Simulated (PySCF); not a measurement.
C$_{4}$H$_{10}$Al, charge +1, singlet, geometry from GFN2-xTB (such geometries of metal compounds can be far from the true shape).

The PySCF input:
```python
from pyscf import gto, scf, mcscf, mp
import numpy

mol = gto.M(
    atom='''
Al   -0.09167300    0.01328088    0.19980280
C     1.51097510   -0.83750161    0.99562461
C     1.69532870   -2.30583855    0.53337823
H     1.42890422   -0.80679103    2.09720080
H     2.41138481   -0.25339307    0.73363373
H     1.82287287   -2.37346713   -0.54687214
H     0.84329976   -2.92417067    0.81533546
H     2.58385723   -2.72289666    1.00349630
C    -1.69730265    0.86449532   -0.58952067
C    -1.39491892    2.26231748   -1.18812624
H    -2.47723241    0.95866480    0.18764762
H    -2.11712502    0.21076296   -1.37497776
H    -0.65895786    2.20484802   -1.98989964
H    -1.02007363    2.94978032   -0.43005391
H    -2.30967433    2.68317514   -1.60108242
''',
    basis='6-31g',
    charge=1,
    verbose=4,
)

mf = scf.RHF(mol)
mf.kernel()
mc = mcscf.CASSCF(mf, 5, 6)
mc.fix_spin_(ss=0.0)
noons, natorbs = mcscf.addons.make_natural_orbitals(mp.MP2(mf).run())
mc.kernel(natorbs)
occ = numpy.linalg.eigvalsh(mc.fcisolver.make_rdm1(mc.ci, mc.ncas, mc.nelecas))[::-1]
ss = mc.fcisolver.spin_square(mc.ci, mc.ncas, mc.nelecas)[0]
print('natural occupations', occ.round(4), ' <S^2>', round(ss, 4))
```

### Question
What is the computed nuclear repulsion energy (CASSCF(6,5)/6-31G (PySCF))?

### Answer
196.1252 Eh

### Question
Give the total energy at the level CASSCF(6,5)/6-31G.

### Answer
-398.9170 Eh

### Question
Predict the SCF-reference HOMO energy from CASSCF(6,5)/6-31G.

### Answer
-15.47 eV

### Question
Give the SCF-reference Mulliken (on the basis functions themselves) charges in atom order at the level CASSCF(6,5)/6-31G.

### Answer
Al1 1.24, C2 -0.77, C3 -0.45, H4 0.25, H5 0.25, H6 0.18, H7 0.18, H8 0.23, C9 -0.77, C10 -0.45, H11 0.25, H12 0.25, H13 0.18, H14 0.18, H15 0.23

### Question
Estimate the natural occupations of the active orbitals that CASSCF(6,5)/6-31G returns for this input.

### Answer
2.00, 1.98, 1.97, 0.03, 0.02

### Question
Roughly what does it cost on one core?

### Answer
around 19 core-seconds (rough).
